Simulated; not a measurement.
`B[CH]([SiH3])[ZnH]`. Charge 0, multiplicity 1. The structure was optimised at the PBE0-D4/def2-TZVP level.

```xyz
11

B    -1.076   -0.924    0.780
C    -0.015   -0.597   -0.244
Si    1.433    0.457    0.280
Zn   -1.135    0.639   -1.319
H    -1.335   -0.141    1.658
H    -1.729   -1.929    0.711
H     0.251   -1.398   -0.941
H     2.162    1.040   -0.885
H     2.424   -0.332    1.061
H     0.948    1.586    1.120
H    -1.927    1.599   -2.220
```

Q: What is the dipole moment at PBE/def2-TZVPP? (Best estimate.)

A: Computed: 1.29 D, with components (0.12, -0.03, -1.29) D in this frame, pointing from negative to positive charge.

Q: And with r2SCAN, B3LYP, ωB97M-V? (An estimate is asked.)

A: Computed: r2SCAN 1.28 D, B3LYP 1.24 D, ωB97M-V 1.26 D.

Q: Give the Mulliken charges with PBE, ωB97M-V, r2SCAN in def2-TZVPP. (Best estimate.)

A: The calculation gave: 
```csv
atom,PBE,ωB97M-V,r2SCAN
B1,-0.26,-0.33,-0.20
C2,0.05,-0.20,-0.08
Si3,0.12,0.12,0.23
Zn4,0.18,0.27,0.26
H5,0.02,0.08,0.01
H6,0.01,0.07,0.00
H7,0.12,0.15,0.11
H8,-0.06,-0.04,-0.08
H9,-0.05,-0.02,-0.07
H10,-0.05,-0.02,-0.07
H11,-0.08,-0.08,-0.11
```

B3LYP here is the variant with VWN-RPA as its local correlation; programs differ in this.

Wall-clock times of runs on this molecule (11 atoms): PBE0-D4/def2-TZVPP single point, 3.4 s; wB97M-V/def2-TZVPP single point, 12 s; PBE0-D4/def2-TZVP relaxation, 39 s. They ran on 4 threads of Arm Neoverse V2. The hosts were shared, and the program was a development build.
